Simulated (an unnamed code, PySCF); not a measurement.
Species: C2H10OSi2, net charge 0, singlet state. 
Structure (B3LYP-D3(BJ)/def2-TZVP (unnamed code) minimum search):
SMILES: [SiH](C)(C)O[SiH3]
```xyz
15

Si    -0.8654    -0.2026    -0.5782
C     -1.3404     1.5980    -0.7198
C     -1.7707    -1.0293     0.8305
O      0.7602    -0.3304    -0.3432
Si     2.0513     0.0196     0.5906
H     -1.1634    -0.9042    -1.8499
H     -2.4085     1.7019    -0.9258
H     -0.7935     2.0865    -1.5287
H     -1.1246     2.1364     0.2063
H     -1.4758    -2.0761     0.9269
H     -1.5607    -0.5311     1.7801
H     -2.8509    -0.9981     0.6683
H      3.2606    -0.5616    -0.0315
H      1.8782    -0.5489     1.9497
H      2.2207     1.4881     0.7125
```

PBE beside other levels, property by property. Valence correlation only, unless marked. Open shells are spin-unrestricted. No spin-orbit coupling. Non-relativistic. CBS(X,Y): correlation extrapolated as X^-3; Hartree-Fock from the larger set. [CCSD(T)-MP2]/basis is that difference in the basis named. Rows marked 298 K are enthalpies with B3LYP-D3(BJ) harmonic zero-point and thermal terms. Atomisation energies are electronic, to ground-state atoms; the column to compare with has the core term from cc-pwCVTZ added, other frozen-core levels have none. Frequencies are from the unnamed code or PySCF. The coupled-cluster column (unnamed code) is a level with limits of its own: (a) RI-MP2/CBS(aug-cc-pV(T+d)Z,aug-cc-pV(Q+d)Z)+[CCSD(T)-MP2]/aug-cc-pV(T+d)Z; (b) CCSD(T)/CBS(cc-pV(T+d)Z,cc-pV(Q+d)Z).

```
property                                                                            PBE/def2-TZVPD (unnamed code)  r2SCAN/def2-TZVPD (unnamed code)  B3LYP-D3(BJ)/def2-TZVPD (unnamed code + dftd3)  wB97X-V/def2-TZVPD (unnamed code)  coupled cluster
----------------------------------------------------------------------------------  -----------------------  --------------------------  ----------------------------------------  ---------------------------  ---------------
C-Si bond dissociation enthalpy, 298 K, to C[SiH]O[SiH3] + [CH3] (CH3) (kcal/mol)                      87.1                        85.2                                      88.4                         94.1         93.8 (b)
O-Si bond dissociation enthalpy, 298 K, to C[SiH]C + [O][SiH3] (kcal/mol)                             121.6                       125.0                                     127.7                        132.6        136.7 (a)
H-Si bond dissociation enthalpy, 298 K, to C[SiH](C)O[SiH2] + H atom (kcal/mol)                        85.6                        87.6                                      90.7                         92.5         93.3 (b)
proton affinity at O, enthalpy at 298 K, to C[SiH](C)[OH+][SiH3] (kcal/mol)                           190.9                       189.4                                     191.4                        190.8        189.4 (b)
C-H bond dissociation enthalpy, 298 K, to [CH2][SiH](C)O[SiH3] + H atom (kcal/mol)                     98.1                        96.5                                      99.6                        100.9        101.6 (b)
H-Si bond dissociation enthalpy, 298 K, to C[Si](C)O[SiH3] + H atom (kcal/mol)                         87.1                        89.5                                      92.4                         94.5         95.2 (b)
atomisation energy (kcal/mol)                                                                        1298.7                      1305.4                                    1307.9                       1312.3       1314.9 (b)
```

As the rows show:
- C-Si bond dissociation enthalpy, 298 K, to C[SiH]O[SiH3] + [CH3] (CH3): PBE lies 6.7 kcal/mol below coupled cluster.
- O-Si bond dissociation enthalpy, 298 K, to C[SiH]C + [O][SiH3]: PBE lies 15.1 kcal/mol below coupled cluster.
- H-Si bond dissociation enthalpy, 298 K, to C[SiH](C)O[SiH2] + H atom: PBE lies 7.7 kcal/mol below coupled cluster.
- proton affinity at O, enthalpy at 298 K, to C[SiH](C)[OH+][SiH3]: PBE lies 1.5 kcal/mol above coupled cluster.
- C-H bond dissociation enthalpy, 298 K, to [CH2][SiH](C)O[SiH3] + H atom: PBE lies 3.5 kcal/mol below coupled cluster.
- H-Si bond dissociation enthalpy, 298 K, to C[Si](C)O[SiH3] + H atom: PBE lies 8.1 kcal/mol below coupled cluster.
- atomisation energy: PBE lies 16.2 kcal/mol below coupled cluster.
